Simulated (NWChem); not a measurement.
```
              SMILES  formula  geometry optimised at
-  -----------------  -------  ---------------------
A  [O]=[Ti]([F])[Cl]   TiOClF          PBE0/def2-SVP
B         F[SiH](O)O  SiH3O2F    PBE-D3(BJ)/def2-SVP
C         O[SiH](S)S  SiH4S2O          PBE0/def2-SVP
D            F[Se]Br    SeBrF          PBE0/def2-SVP
```

**Question.** Rank by vertical ionisation energy (ΔSCF), lowest first, as NWChem gives it at M06-2X/def2-SVP. Flexible species stand in one conformer each, which need not be the lowest.

**Answer.** D (9.67 eV), C (9.95 eV), A (12.03 eV), B (12.42 eV)
